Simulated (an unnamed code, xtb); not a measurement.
System: CsAu (charge 0, singlet). SMILES: [Au][Cs]

Atoms: Cs1, Au2. Bonds: Cs1-Au2.

Optimised bond lengths (Å) and angles (degrees) at several levels: GFN-FF with xtb; SVWN5/def2-TZVP with the unnamed code; B3LYP-D3(BJ)/def2-TZVP with the unnamed code; wB97X-V/def2-TZVP with the unnamed code; MP2/def2-TZVP with the unnamed code.

| coordinate | GFN-FF | SVWN5/def2-TZVP | B3LYP-D3(BJ)/def2-TZVP | wB97X-V/def2-TZVP | MP2/def2-TZVP |
|---|---|---|---|---|---|
| Cs1-Au2 | 3.249 | [?] | 3.195 | 3.197 | 3.280 |

Problem. Some entries are withheld; supply them.

Solution. 
- Cs1-Au2, SVWN5/def2-TZVP: 3.018
